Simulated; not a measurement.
Input (CCSD(T)/aug-cc-pV(D+d)Z): A basis named .json is the Basis Set Exchange file of that set.

Input:
```yaml
crystal:
  periodic: [false, false, false]
  atoms:
    - {symbol: F, position_ang: [-1.18052945, -0.44662393, 0.00012778]}
    - {symbol: S, position_ang: [0.00107893, 0.50509259, -0.00997059]}
    - {symbol: F, position_ang: [1.17861135, -0.45131845, 0.01759770]}
basis:
  gaussian:
    orbitals: aug-cc-pV_D+d_Z.json
total_charge: 1
magnetization: {spin_polarized: true, initial_magnetization: 1}
correlation: {method: ccsd_t, electrons: outside_noble_gas}
output: {forces: true}
```

Output:

```
WARN dft: RAYON_NUM_THREADS=1 ignored (pool sized by the plan → 1); use --threads N
Functional definition: HF
integrals: 0.10 GiB planned
729 factors; integrals over basis functions are off by at most 6.7e-4 eV
mean field: 0.24 GiB planned
mean field evaluation 1: about -16213.3658 eV, gradient 4.0e1 eV
mean field evaluation 2: about -16213.3949 eV, gradient 3.9e1 eV
mean field evaluation 4: about -16218.6931 eV, gradient 2.4e0 eV
mean field evaluation 8: about -16218.7699 eV, gradient 1.2e-1 eV
mean field evaluation 16: about -16215.9220 eV, gradient 3.0e1 eV
mean field -16218.77014608 eV, -596.0288093911 hartree, gradient 1.2e-6 eV, S^2 0.772642; 0 other end points of the search recorded, 0 dependent functions left out
7 core orbitals not correlated
reference -16218.77014608 eV, -596.0288093911 hartree; 10, 9 occupied and 61, 62 virtual orbitals, 729 factors
densities: 0.56 GiB planned
second order -14.37901350 eV of doubles, -0.00000000 eV of singles
coupled cluster: 0.41 GiB planned
cycle   1  -14.17949573 eV  change    2.0e-1 eV  update   1.2e-1
cycle   2  -14.62477050 eV  change   -4.5e-1 eV  update   3.9e-2
cycle   3  -14.76654091 eV  change   -1.4e-1 eV  update   2.3e-2
cycle   4  -14.76062755 eV  change    5.9e-3 eV  update   6.8e-3
cycle   5  -14.75771253 eV  change    2.9e-3 eV  update   3.2e-3
cycle   6  -14.75973611 eV  change   -2.0e-3 eV  update   9.6e-4
cycle   7  -14.75972826 eV  change    7.8e-6 eV  update   3.2e-4
cycle   8  -14.75964979 eV  change    7.8e-5 eV  update   1.2e-4
cycle   9  -14.75969197 eV  change   -4.2e-5 eV  update   4.1e-5
cycle  10  -14.75968223 eV  change    9.7e-6 eV  update   1.6e-5
cycle  11  -14.75968594 eV  change   -3.7e-6 eV  update   5.8e-6
cycle  12  -14.75968975 eV  change   -3.8e-6 eV  update   2.0e-6
perturbative correction -0.46963011 eV, -0.0172585881 hartree
the calculation of the forces begins
Total energy: -16233.99946594 eV, -596.5884765732 hartree
Atom 0 at    -1.180529    -0.446624     0.000128 Å, force    -1.259972    -1.063547     0.011730 eV/Å
Atom 1 at     0.001079     0.505093    -0.009971 Å, force     0.004554     2.132100    -0.042088 eV/Å
Atom 2 at     1.178611    -0.451318     0.017598 Å, force     1.255418    -1.068553     0.030357 eV/Å
Dipole moment:     0.000915     0.428271    -0.008454 e Å
```
